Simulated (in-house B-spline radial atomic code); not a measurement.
Orbital energies and mean radii along the 102-electron series, configuration 1s2 2s2 2p6 3s2 3p6 3d10 4s2 4p6 4d10 4f14 5s2 5p6 5d10 5f14 6s2 6p6 6d3/2(2). The effective charge is n√(-2ε), a non-relativistic measure. Computed with a B-spline radial code for spherical atoms: Dirac-Hartree-Fock, jj configuration that fills j = l - 1/2 first, finite nuclei.

For ions that NIST doesn't list, the configuration is carried over from the isoelectronic series.

```tsv
ion	Z	energy of 6p1/2 (Eh)	mean radius of 6p1/2 (bohr)	energy of 5f7/2 (Eh)	mean radius of 5f7/2 (bohr)	energy of 6s1/2 (Eh)	mean radius of 6s1/2 (bohr)	energy of 5d3/2 (Eh)	mean radius of 5d3/2 (bohr)	effective charge of 6p1/2
Db3+	105	-3.3864	1.227	-2.1621	0.89951	-4.5729	1.1264	-9.0529	0.66324	15.615
Sg4+	106	-4.1024	1.1834	-2.9131	0.86206	-5.3439	1.0929	-10.064	0.65002	17.186
Bh5+	107	-4.8745	1.1424	-3.7273	0.82908	-6.1734	1.0608	-11.143	0.63719	18.734
Hs6+	108	-5.6991	1.1039	-4.5996	0.7996	-7.0572	1.03	-12.284	0.62476	20.257
Mt7+	109	-6.5742	1.0679	-5.5266	0.77295	-7.9921	1.0008	-13.485	0.61273	21.756
Ds8+	110	-7.4985	1.0341	-6.5058	0.74864	-8.9773	0.97303	-14.741	0.60109	23.236
Rg9+	111	-8.4716	1.0023	-7.5353	0.72631	-10.012	0.94653	-16.053	0.58983	24.697
Cn10+	112	-9.4929	0.97233	-8.6137	0.70567	-11.096	0.9213	-17.417	0.57893	26.144
Fl12+	114	?	?	?	?	?	?	?	?	?
Mc13+	115	?	?	?	?	?	?	?	?	?
Lv14+	116	-14.063	0.86767	-13.395	0.6361	-15.916	0.83127	-23.382	0.53882	31.821
Ts15+	117	?	?	?	?	?	?	?	?	?
Og16+	118	-16.646	0.82263	-16.055	0.60724	-18.622	0.79178	-26.66	0.52065	34.62
```

Task: Fill in the row of Fl12+.

Result: energy of 6p1/2 (Eh): -11.68; mean radius of 6p1/2 (bohr): 0.91726; energy of 5f7/2 (Eh): -10.913; mean radius of 5f7/2 (bohr): 0.6686; energy of 6s1/2 (Eh): -13.408; mean radius of 6s1/2 (bohr): 0.87426; energy of 5d3/2 (Eh): -20.299; mean radius of 5d3/2 (bohr): 0.55821; effective charge of 6p1/2: 29.

Task: Fill in the row of Mc13+.

Result: energy of 6p1/2 (Eh): -12.847; mean radius of 6p1/2 (bohr): 0.89184; energy of 5f7/2 (Eh): -12.131; mean radius of 5f7/2 (bohr): 0.65184; energy of 6s1/2 (Eh): -14.638; mean radius of 6s1/2 (bohr): 0.85229; energy of 5d3/2 (Eh): -21.816; mean radius of 5d3/2 (bohr): 0.54836; effective charge of 6p1/2: 30.414.

Task: Fill in the row of Ts15+.

Result: energy of 6p1/2 (Eh): -15.329; mean radius of 6p1/2 (bohr): 0.84463; energy of 5f7/2 (Eh): -14.703; mean radius of 5f7/2 (bohr): 0.62126; energy of 6s1/2 (Eh): -17.244; mean radius of 6s1/2 (bohr): 0.81112; energy of 5d3/2 (Eh): -24.997; mean radius of 5d3/2 (bohr): 0.52958; effective charge of 6p1/2: 33.222.

Task: How does the screening of 6p1/2 change?

Result: Z less the effective charge goes from 89.39 at Z = 105 to 83.38 at Z = 118.

Time and hardware: 13 timed runs behind this needed 1.1 to 2 s of wall time each (median 1.4 s), on one thread (processor not recorded).
